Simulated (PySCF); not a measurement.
Several molecules and their computed UV-vis stick spectra, shuffled. Computed with TDDFT CAM-B3LYP/def2-SVPD, vertical, gas phase, core orbitals frozen in the response in PySCF. Geometries: GFN2-xTB; one conformer of each isolated species. Triplets are in the Tamm–Dancoff approximation.

A. `FCC#CC1=CC[SiH2]1`
B. `C[SiH2]C#CC#CC=O`
C. `[Si@H]1([C@@H](F)[C@@H]1C=C)C#C`
D. `O=CC#CC1=CC[SiH2]1`
E. `F[C@@H]1C[SiH2][C@H](O[SiH3])O1`

Lowest singlet levels (six at most, fewer where fewer were computed) with oscillator strengths:

1. 319 nm (f 0.000); 299 nm (f 0.012); 251 nm (f 0.040); 233 nm (f 0.026); 204 nm (f 0.932); 198 nm (f 0.022); T1 3.26 eV
2. 233 nm (f 0.090); 229 nm (f 0.181); 210 nm (f 0.021); 206 nm (f 0.060); 198 nm (f 0.023); 194 nm (f 0.050); T1 3.93 eV
3. 237 nm (f 0.000); 232 nm (f 0.192); 229 nm (f 0.001); 200 nm (f 0.000); 189 nm (f 0.002); 187 nm (f 0.000); T1 3.39 eV
4. 172 nm (f 0.016); 169 nm (f 0.026); 163 nm (f 0.051); 157 nm (f 0.029); 152 nm (f 0.028); 150 nm (f 0.045); T1 6.76 eV
5. 344 nm (f 0.000); 335 nm (f 0.000); 291 nm (f 0.091); 261 nm (f 0.000); 203 nm (f 0.008); 196 nm (f 1.149); T1 3.08 eV

Problem. Match each spectrum to its molecule.

Solution. 1 = D, 2 = C, 3 = A, 4 = E, 5 = B.
- A: S1 at 5.24 eV, HOMO-1→LUMO (84%); Löwdin shares by element: HOMO carbon 78% or more (atoms not listed hold the other 22%); LUMO carbon 77% or more (atoms not listed hold the other 23%); HOMO -8.07 and LUMO 0.15 eV; point group Cs, 3 of its 6 listed states under f = 0.0005.
- B: S1 at 3.60 eV, HOMO→LUMO (92%); Löwdin shares by element: HOMO carbon 86% or more; LUMO carbon 49% or more, oxygen 20% (atoms not listed hold the other 31%); HOMO -9.09 and LUMO -1.71 eV.
- C: S1 at 5.32 eV, HOMO→LUMO+1 (46%), HOMO→LUMO (38%); Löwdin shares by element: HOMO carbon 52% or more, silicon 18% (atoms not listed hold the other 31%); LUMO carbon 45% or more, silicon 26% (atoms not listed hold the other 29%); HOMO -7.87 and LUMO 0.16 eV.
- D: S1 at 3.88 eV, HOMO-2→LUMO (84%); Löwdin shares by element: HOMO carbon 80% or more (atoms not listed hold the other 20%); LUMO carbon 53% or more, oxygen 22% (atoms not listed hold the other 25%); HOMO -8.53 and LUMO -0.90 eV.
- E: S1 at 7.21 eV, HOMO→LUMO+1 (60%), HOMO→LUMO (17%), HOMO→LUMO+2 (12%); Löwdin shares by element: HOMO oxygen 39%, carbon 20% or more, silicon 13% or more (atoms not listed hold the other 28%); LUMO silicon 23% or more, carbon 10% or more, hydrogen 9% or more, oxygen 9% or more (atoms not listed hold the other 49%); HOMO -9.21 and LUMO 1.04 eV.
A and C have S1 within 0.09 eV of each other; their strongest listed levels stand at 5.35 eV (f 0.192) and 5.41 eV (f 0.181).

Without π bonds the low states are Rydberg-like; a valence basis with one diffuse set may place them up to an eV too high.

Cost: 5 timed runs behind this (TDDFT CAM-B3LYP/def2-SVPD; inputs of 14 to 17 atoms) took 61 s to 1.8 min of wall time each (median 91 s), on one thread of Arm Neoverse N1 or Arm Neoverse V1. The hosts were shared with other jobs.
